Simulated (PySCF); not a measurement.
Job file and geometry (Å, from GFN2-xTB) of an NMR shielding run on SMILES O=CO[C@@H]1C[Si@@H](F)O[SiH2]1, C₃H₇FO₃Si₂, GIAO PBE0/pcSseg-1 NMR shielding, non-relativistic, gas phase (PySCF 2.14.0, density-fitted response routines); density fitting, a coarse starting grid and PySCF grid level 2 are the driver's defaults:

```
$ OMP_NUM_THREADS=1 python probes_run.py task.json out

{"job": {"kind": "nmr", "xc": "PBE0", "basis": "pcSseg-1"}, "charge": 0, "multiplicity": 1}
O      2.076724    -1.571519    -0.708659
C      2.404340    -0.422500    -0.903596
O      1.624515     0.604026    -0.884269
C      0.230866     0.308996    -0.633691
C     -0.416474     1.379372     0.235648
Si    -1.960381     0.532282     0.965554
F     -3.235568     0.801293     0.023738
O     -1.535387    -1.011174     0.813957
Si    -0.042048    -1.423268     0.175507
H      3.442643    -0.138551    -1.127708
H     -0.247465     0.320186    -1.620161
H      0.275264     1.648051     1.034321
H     -0.619847     2.287597    -0.329991
H     -2.342248     0.838329     2.323164
H      0.717830    -1.673961     1.392163
H     -0.380363    -2.470215    -0.767387
```

Q: Write the output of this run.

A: 
```
coarse grid: 15192 points
cycle   1  E = -1022.0740774119  dE =  1.588e+00  |g| = 1.187e+00  |ddm| = 3.772e+00
cycle   2  E = -1021.6148081140  dE =  4.593e-01  |g| = 1.985e+00  |ddm| = 2.233e+00
cycle   3  E = -1022.3065769273  dE = -6.918e-01  |g| = 2.817e-01  |ddm| = 1.594e+00
cycle   4  E = -1022.3198659516  dE = -1.329e-02  |g| = 1.065e-01  |ddm| = 2.394e-01
cycle   5  E = -1022.3216780593  dE = -1.812e-03  |g| = 3.087e-02  |ddm| = 7.081e-02
cycle   6  E = -1022.3218575069  dE = -1.794e-04  |g| = 8.029e-03  |ddm| = 2.645e-02
cycle   7  E = -1022.3218675826  dE = -1.008e-05  |g| = 2.396e-03  |ddm| = 6.106e-03
cycle   8  E = -1022.3218686368  dE = -1.054e-06  |g| = 5.286e-04  |ddm| = 1.917e-03
final grid: 140312 points
cycle   9  E = -1022.4095519608  dE = -1.928e-05  |g| = 1.369e-02  |ddm| = 2.308e-02
cycle  10  E = -1022.4095054871  dE =  4.647e-05  |g| = 2.108e-02  |ddm| = 2.027e-02
cycle  11  E = -1022.4095847906  dE = -7.930e-05  |g| = 1.538e-03  |ddm| = 1.280e-02
cycle  12  E = -1022.4095851904  dE = -3.998e-07  |g| = 4.564e-04  |ddm| = 1.131e-03
cycle  13  E = -1022.4095852216  dE = -3.121e-08  |g| = 1.546e-04  |ddm| = 3.259e-04
cycle  14  E = -1022.4095852263  dE = -4.687e-09  |g| = 4.112e-05  |ddm| = 1.460e-04
cycle  15  E = -1022.4095852266  dE = -2.997e-10  |g| = 1.318e-05  |ddm| = 3.817e-05
converged SCF energy = -1022.4095852266

GIAO shielding tensors (ppm)
atom      isotropic    diamagn.    paramagn.     s11        s22        s33       span
  0 O      -63.467     405.372    -468.839   -307.187   -159.502    276.287    583.475
  1 C       15.611     248.641    -233.030    -73.885     40.828     79.890    153.775
  2 O       95.043     399.303    -304.260    -84.083    145.469    223.744    307.827
  3 C      120.063     258.463    -138.399     81.950    102.727    175.513     93.563
  4 C      166.949     256.630     -89.681    151.724    171.209    177.913     26.188
  5 Si     363.980     879.086    -515.106    355.086    362.699    374.154     19.067
  6 F      323.994     467.196    -143.202    255.137    339.681    377.164    122.027
  7 O      220.621     401.490    -180.869    147.505    236.582    277.776    130.271
  8 Si     400.373     879.593    -479.220    381.958    393.373    425.789     43.831
  9 H       23.769      25.759      -1.990     19.371     23.782     28.153      8.782
 10 H       27.592      34.161      -6.569     23.465     28.097     31.215      7.750
 11 H       30.929      32.913      -1.984     26.922     28.878     36.985     10.063
 12 H       29.839      31.219      -1.380     25.959     27.310     36.248     10.289
 13 H       26.753      28.459      -1.707     22.959     23.883     33.416     10.458
 14 H       26.818      30.571      -3.753     21.927     26.918     31.607      9.680
 15 H       26.527      29.848      -3.322     21.907     25.509     32.165     10.258
```

Q: Turn these shieldings into chemical shifts. References, each an isolated molecule treated in the same way: H2O for $^{17}$O (336.08 ppm); $^{13}$C (186.93 ppm), $^{29}$Si (349.16 ppm), $^{1}$H (31.72 ppm) against TMS; CFCl3 for $^{19}$F (170.95 ppm).

A: Averaging equivalent atoms: O 0: 399.5; O 2: 241.0; O 7: 115.5; C 1: 171.3; C 3: 66.9; C 4: 20.0; Si 5: -14.8; Si 8: -51.2; F 6: -153.0; H 9: 7.95; H 15: 5.19; H 13: 4.96; H 14: 4.90; H 10: 4.12; H 12: 1.88; H 11: 0.79 ppm. Unscaled 19F shifts against computed CFCl3 carry errors that often reach 10 to 50 ppm. Unscaled 17O shifts of doubly bonded oxygen tend to come out too high, by tens of ppm or more. Experimental scales use liquid or dissolved standards, which lie at an offset from isolated H2O (liquid H2O: subtract about 36 ppm).

Size and cost of the density-fitted run: 202 basis functions, 41 s wall time on 1 thread of an Arm Neoverse V1, shared host; peak memory 0.91 GiB.
